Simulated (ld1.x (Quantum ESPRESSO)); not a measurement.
**Building the TM potential for thulium (Tm) (PBEsol, scalar-relativistic).**

Input for ld1.x (Quantum ESPRESSO) 7.5:

```
&input
   title='Tm', zed=69., rel=1, dft='PBESOL', iswitch=3,
   config='[Xe] 4f13 5d0 6s2 6p0',
   nld=4, rlderiv=2.55, eminld=-15.0, emaxld=5.0, deld=0.04
 /
 &inputp
   pseudotype=2, tm=.true., lloc=-1, rcloc=1.25,
   nlcc=.true., new_core_ps=.true., rcore=0.55,
   file_pseudopw='Tm.UPF', file_wfcaegen='ae.wfc', file_wfcncgen='nc.wfc', file_beta='beta', file_chi='chi'
 /
4
5S  1  0   2.00   0.00  1.55  1.55  0.0
5P  2  1   6.00   0.00  2.35  2.35  0.0
4D  3  2  10.00   0.00  0.85  0.85  0.0
4F  4  3  13.00   0.00  1.10  1.10  0.0
 &test
   configts(1)='4d10 4f13 5s2 5p6 5d0 6s2 6p0'
 /
```

Command:

```bash
ld1.x < Tm.in > Tm.out
```

The program printed (shortened: banner, matrices, multipoles, cross overlaps and the repeated all-electron block are left out):

```
[... start of the log left out ...]

      Wfc   5P  rcut= 2.377  Using Troullier-Martins method

      Wfc   4D  rcut= 0.853  Using Troullier-Martins method

      Wfc   4F  rcut= 1.095  Using Troullier-Martins method

       Warning: n=2, l=0 expected 1 nodes, found 2
       Setting wfc to zero for this iteration
       (This warning will only be printed once per wavefunction)

     ------------------- End of pseudopotential generation -------------------

     Computing logarithmic derivative in   2.54636

       Warning: n=3, l=2 expected 0 nodes, found 1
       Setting wfc to zero for this iteration
       (This warning will only be printed once per wavefunction)

       Warning: n=1, l=0 expected 0 nodes, found 1
       Setting wfc to zero for this iteration
       (This warning will only be printed once per wavefunction)

       Warning: n=4, l=3 expected 0 nodes, found 1
       Setting wfc to zero for this iteration
       (This warning will only be printed once per wavefunction)

     [... 2 repeated lines left out ...]
       (This warning will only be printed once per wavefunction)

 %%%%%%%%%%%%%%%%%%%%%%%%%%%%%%%%%%%%%%%%%%%%%%%%%%%%%%%%%%%%%%%%%%%%%%%%%%%%%%
     Error in routine run_pseudo (1):
     Errors in PS-KS equation
 %%%%%%%%%%%%%%%%%%%%%%%%%%%%%%%%%%%%%%%%%%%%%%%%%%%%%%%%%%%%%%%%%%%%%%%%%%%%%%

     stopping ...
```

The run stopped because the pseudo-atom solver did not find the valence states with the expected number of nodes, which is the usual sign of a ghost state.

The run took about 1.3 s on one core of a shared server CPU.
